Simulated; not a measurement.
Reactions of C₃H₉BO₂ (`CC(C)B(O)O`).

Gas-phase electronic energies from the program, PBE0-D4/def2-TZVP geometries. CCSD(T)/CBS is the MP2 limit (def2-TZVPP, def2-QZVPP) plus CCSD(T) − MP2 in def2-TZVPP, frozen cores. This one scheme is used for every species. def2 core potentials past Kr. For Ga, Se, Te outer-core shells are correlated without core-valence functions, which leaves a few kJ/mol of doubt a bond. Scalar relativity is left out up to krypton. Each species was taken in one conformer, which may not be the lowest.

(1) Order these by ΔE at CCSD(T)/CBS, lowest first. (An estimate is asked.)
A. `CC(C)B(O)O` + `FC(F)(F)[SeH]` → `OB(O)[Se]C(F)(F)F` + propane
B. `CC(C)B(O)O` + H₂ → `CC(C)BO` + H₂O
C. `CC(C)B(O)O` + `[SiH3]N[SiH3]` → `CN([SiH3])[SiH3]` + `CCB(O)O`
D. `CC(C)B(O)O` → `OBO` + propene
E. `CC(C)B(O)O` + `O[CH2][GaH2]` → `OCB(O)O` + `C[CH](C)[GaH2]`
F. `CC(C)B(O)O` + CH₃OH → `COB(O)C(C)C` + H₂O
G. `CC(C)B(O)O` + `C[SiH2][TeH]` → `C[SiH2][Te]B(O)O` + propane
H. `CC(C)B(O)O` + `O=C/C=C\O` → `O[B-]1(O)OC=CC=[O+]1` + propane

Largest T1 diagnostic: 0.018, for `O=C/C=C\O`.

Answers

(1) H (-88.8 kJ/mol), A (-60.7 kJ/mol), G (-44.5 kJ/mol), E (-21.8 kJ/mol), F (-2.5 kJ/mol), C (+38.1 kJ/mol), B (+115.1 kJ/mol), D (+130.2 kJ/mol).

Wall times of runs on species here: PBE0-D4/def2-TZVP vibrational analysis (14 runs), 0.15 s to 4.5 min each. They ran on 2 to 4 threads of various Arm Neoverse and Intel Xeon processors (where recorded). Some shared hosts; development build.
